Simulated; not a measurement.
`[CH3][Zn][CH2]S` + `[NH2][AlH2]` → `[AlH2][NH]CS` + `[CH3][ZnH]`  (substitution at a C–Zn bond)

Isolated molecules relaxed with PBE0-D4/def2-TZVP; ΔE leaves out vibrations. CCSD(T)/CBS is the MP2 limit (def2-TZVPP, def2-QZVPP) plus CCSD(T) − MP2 in def2-TZVPP, frozen cores. This one scheme is used for every species. DFT in def2-TZVPP. B3LYP here is the variant with VWN-RPA as its local correlation; programs differ in this. Scalar relativity is left out up to krypton. Each species was taken in one conformer, which may not be the lowest.

`[CH3][Zn][CH2]S`:

```xyz
10

C    -0.742   -1.883   -0.759
Zn   -0.381   -0.152    0.032
C     0.070    1.596    0.772
S     1.686    2.121    0.118
H    -0.320   -2.688   -0.152
H    -1.817   -2.056   -0.846
H    -0.307   -1.952   -1.760
H     0.057    1.677    1.859
H    -0.633    2.338    0.384
H     2.386    0.999    0.353
```

`[NH2][AlH2]`:

Cartesian coordinates in Å:
```
N 0.043 -0.228 0.909
Al -0.038 0.202 -0.803
H 0.045 0.432 1.669
H 0.093 -1.169 1.264
H -0.111 1.739 -1.177
H -0.031 -0.974 -1.863
```

`[AlH2][NH]CS`:

Z-matrix (Å, degrees):
```
C
N 1 1.428
S 1 1.836 2 116.2
H 1 1.092 2 112.3 3 -123.9
H 1 1.092 2 110.0 3 116.7
Al 2 1.777 1 127.4 3 -98.9
H 2 1.010 1 112.1 3 74.0
H 3 1.343 1 96.5 2 -71.2
H 6 1.582 2 116.7 1 -6.1
H 6 1.581 2 117.4 1 175.9
```

`[CH3][ZnH]`:

Cartesian coordinates in Å:
```
C 0.216 -0.042 -0.673
Zn -0.376 0.073 1.173
H 0.056 0.904 -1.197
H 1.281 -0.281 -0.730
H -0.331 -0.820 -1.213
H -0.846 0.165 2.641
```

```tsv
level	ΔE (kJ/mol)	difference from CCSD(T)/CBS
B3LYP-D4	45.7	-12.7
ωB97M-V	50.5	-7.9
r2SCAN	52.8	-5.6
B3LYP	50.1	-8.3
HF/def2-TZVPP	43.0	-15.4
MP2/def2-TZVPP	58.8	0.4
HF/def2-QZVPP	43.8	-14.6
SCS-MP2/def2-QZVPP	57.6	-0.8
MP2/CBS(def2)	65.2	6.8
CCSD/CBS(def2)	58.1	-0.3
CCSD(T)/CBS	58.4	0
```

Largest T1 diagnostic among the species: 0.014.

The D4 term adds −4.3 kJ/mol with B3LYP and −2.3 kJ/mol with PBE0; it sums over pairs of atoms, weighted by their polarisabilities, and B3LYP, whose exchange is more repulsive, gets the larger term. In def2-TZVPP, CCSD(T) changes the Hartree–Fock value by +9.1 kJ/mol (the triples alone add +0.4 kJ/mol) and MP2 changes it by +15.8 kJ/mol.

CCSD(T)/CBS has its own doubt, a few kJ/mol, so smaller differences from it don't rank the levels.

Wall-clock times of runs on species here (6 to 10 atoms): PBE0-D4/def2-TZVPP single point (4 runs), 1 to 3.2 s each on 2 to 4 threads; B97M-V/def2-TZVPP single point (3 runs), 3.1 to 8 s each on 2 to 4 threads; wB97M-V/def2-TZVPP single point (4 runs), 3.4 to 13 s each on 2 to 4 threads; MP2/def2-QZVPP single point, 20 s on 2 threads; CCSD(T)/def2-TZVPP single point (2 runs), 8 to 76 s each on 2 threads; CCSD(T)/def2-QZVPP single point, 77 s on 2 threads. They ran on various AMD EPYC and Arm Neoverse processors (where recorded). Some hosts were shared with other jobs. The program was a development build.
